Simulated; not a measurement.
Reactions of `[CH3][Al]([OH])[Br]`.

Computed with an electronic-structure code on PBE0-D4/def2-TZVP structures; ΔE is electronic, products minus reactants. CBS: MP2 limit from def2 TZ/QZ plus the TZ coupled-cluster correction, frozen cores. DFT in def2-TZVPP. Elements past krypton have def2 core potentials. For Br, Ge, In, Sn outer-core shells are correlated without core-valence functions, which leaves a few kJ/mol of doubt a bond. Scalar relativity is left out up to krypton. One conformer a species, not always the lowest.

| reaction | CCSD(T)/CBS(def2) (kJ/mol) |
| --- | --- |
| `[CH3][Al]([OH])[Br]` + `C[N](C)[Zn][Br]` → `[OH][Al]([Br])[Br]` + `[CH3][Zn][N](C)C` | 16 |
| `[CH3][Al]([OH])[Br]` + `[CH3][In]([NH2])[CH2]F` → `[CH3][Al]([OH])[CH2]F` + `[CH3][In]([NH2])[Br]` | ? |
| `[CH3][Al]([OH])[Br]` + `CO[SiH2][NH][GeH3]` → `C[O][Al]([OH])[Br]` + `C[SiH2][NH][GeH3]` | -14 |
| `[CH3][Al]([OH])[Br]` + `NB(S)[SiH2][SiH3]` → `[CH3][Al]([NH2])[Br]` + `OB(S)[SiH2][SiH3]` | ? |
| `[CH3][Al]([OH])[Br]` + `O[SiH](F)S` → `[OH][Al]([F])[Br]` + `C[SiH](O)S` | -26 |
| `[CH3][Al]([OH])[Br]` + `[F][SnH]([F])[SiH3]` → `[CH3][AlH][Br]` + `[OH][Sn]([F])([F])[SiH3]` | 105 |

(1) Fill in the missing values. (Estimate.)

Largest T1 diagnostic: 0.015, for `[OH][Sn]([F])([F])[SiH3]`.

## Answers

(1) Computed: `[CH3][Al]([OH])[Br]` + `[CH3][In]([NH2])[CH2]F` → `[CH3][Al]([OH])[CH2]F` + `[CH3][In]([NH2])[Br]`: +7.5 kJ/mol; `[CH3][Al]([OH])[Br]` + `NB(S)[SiH2][SiH3]` → `[CH3][Al]([NH2])[Br]` + `OB(S)[SiH2][SiH3]`: +40.4 kJ/mol.

Wall-clock times of runs on species here (5 to 14 atoms): PBE0-D4/def2-TZVPP single point (19 runs), 1.4 to 15 s each on 2 to 4 threads, plus one NVIDIA H100 GPU for 2 of the runs; PBE0-D4/def2-TZVP vibrational analysis (14 runs), 58 s to 6.3 min each on 2 to 4 threads, plus one NVIDIA H100 GPU for 2 of the runs. They ran on various AMD EPYC, Arm Neoverse and Intel Xeon processors (where recorded). Some hosts and some GPUs were shared, and the program was a development build.
